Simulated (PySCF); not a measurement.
Ionisation energy of Rn⁺ by level of theory

Rn⁺ [Xe] 4f14 5d10 6s2 6p5 (2P) → Rn²⁺ [Xe] 4f14 5d10 6s2 6p4 (3P), as a difference of total energies. All numbers are calculated (PySCF 2.14, scalar relativity by spin-free X2C-1e, in aug-cc-pwCVTZ-DK3 (11s10p8d5f1g, 125 functions)). The calculations carry no spin-orbit coupling.

| method | ionisation energy (eV) |
| --- | --- |
| UHF | 18.837 |
| M06-2X | 19.734 |
| BP86 | 19.986 |

Spin-orbit coupling is strong in these open shells (close to jj coupling). The scalar numbers leave it out and a first-order estimate fails, so it can dominate the gap to the real levels.

For comparison: 18.99 ± 0.06 eV (theoretical estimate listed by NIST; NIST Atomic Spectra Database, ionization energies).
